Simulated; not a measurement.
A set of 12 reactions (ligand exchange), with CCSD(T)/CBS values in kJ/mol:

| reaction | ΔE |
| --- | --- |
| `Cl[Si]Cl` + `[SiH3]N[SiH3]` → `[SiH3]N([SiH3])[Si]Cl` + HCl | 11.3 |
| `F[CH]([SiH3])[GaH2]` + `N=CO` → `O/C=[N]/[GaH2]` + `FC[SiH3]` | -51.2 |
| `FC(I)[SiH2]Cl` + `BNC` → `BN(C)[SiH2]Cl` + `FCI` | -60.9 |
| `C[SiH](Cl)CN` + HCl → `NC[SiH](Cl)Cl` + CH₄ | -100.1 |
| `O=C[SiH2]CS` + CH₃NH₂ → `CN[SiH2]C=O` + CH₃SH | -50.8 |
| `CC[SiH2]I` + H₂Se → `CC[SiH2][SeH]` + HI | 26.5 |
| `CBC[SiH2]O` + CH₃NH₂ → `CBNC` + `C[SiH2]O` | -130.1 |
| `[OH][Al]([OH])[O][SiH3]` + HBr → `[OH][Al]([Br])[O][SiH3]` + H₂O | -28.6 |
| `C[O][Sn][Br]` + HCl → `[Cl][Sn][Br]` + CH₃OH | -53.3 |
| `O=[CH][InH2]` + CH₃SH → `C[S][InH2]` + `C=O` | -125.8 |
| `[NH2][GeH]([F])[Cl]` + CH₃OH → `C[O][GeH]([NH2])[Cl]` + H–F | 26.4 |
| `CO[SiH](O)O` + HCl → `CO[SiH](O)Cl` + H₂O | 2.9 |

Gas-phase electronic energies from the program, PBE0-D4/def2-TZVP geometries. CCSD(T)/CBS adds triple-zeta CCSD(T) − MP2 to the extrapolated MP2 energy (def2 sets, frozen cores). This one scheme is used for every species. Functionals use def2-TZVPP. B3LYP here is the variant with VWN-RPA as its local correlation; programs differ in this. def2 core potentials past Kr. For Br, Ga, Ge, I, In, Se, Sn outer-core shells are correlated without core-valence functions, which leaves a few kJ/mol of doubt a bond. Scalar relativity is left out up to krypton. Each species was taken in one conformer, which may not be the lowest.

Task: Give the mean, mean absolute and largest difference (level minus CCSD(T)/CBS, kJ/mol) for: PBE-D4, PBE0-D4, B3LYP-D4, ωB97X-V, r2SCAN, PBE0, B3LYP, HF/def2-TZVPP, SCS-MP2/def2-TZVPP, CCSD(T)/def2-TZVPP, HF/def2-QZVPP, MP2/def2-QZVPP, HF/CBS(def2), CCSD/CBS(def2). (An estimate is asked.)

Result: the program gave:
```csv
level,mean,mean absolute,largest
PBE-D4,2.4,5.0,11.2
PBE0-D4,0.4,3.7,-9.7
B3LYP-D4,0.7,4.4,7.7
ωB97X-V,1.8,3.1,10.2
r2SCAN,1.5,4.5,11.2
PBE0,1.6,4.7,13.8
B3LYP,2.8,8.6,21.5
HF/def2-TZVPP,-1.3,11.1,-22.3
SCS-MP2/def2-TZVPP,-0.7,3.5,-9.3
CCSD(T)/def2-TZVPP,0.5,3.4,6.0
HF/def2-QZVPP,-1.1,11.5,-22.1
MP2/def2-QZVPP,-2.1,2.7,-6.1
HF/CBS(def2),-1.1,11.6,-22.0
CCSD/CBS(def2),0.2,1.7,-4.0
```

The largest T1 diagnostic in the set is 0.017, for `O=[CH][InH2]` (customary mark 0.02).

CCSD(T)/CBS is a level of theory with its own doubt, and the functionals carry their triple-zeta basis error, so these figures describe this set and don't rank the functionals.

Wall-clock times of runs on species here (2 to 14 atoms): PBE-D4/def2-TZVPP single point (41 runs), 0.2 to 5.5 s each on 2 to 4 threads; B3LYP-D4/def2-TZVPP single point (41 runs), 0.25 s to 2.3 min each on 2 to 4 threads; wB97X-V/def2-TZVPP single point (41 runs), 0.4 to 17 s each on 2 to 4 threads; MP2/def2-QZVPP single point (26 runs), 3.4 to 42 s each on 2 to 4 threads, plus one NVIDIA H100 GPU for 2 of the runs; PBE0-D4/def2-TZVP relaxation (41 runs), 0.65 s to 2.8 min each on 2 to 4 threads, plus one NVIDIA H100 GPU for 3 of the runs; PBE0-D4/def2-TZVP vibrational analysis (32 runs), 0.8 s to 4.4 min each on 2 to 4 threads. They ran on various AMD EPYC, Arm Neoverse and Intel Xeon processors (where recorded). Some hosts and some GPUs were shared, so the times are rough. The program was a development build.
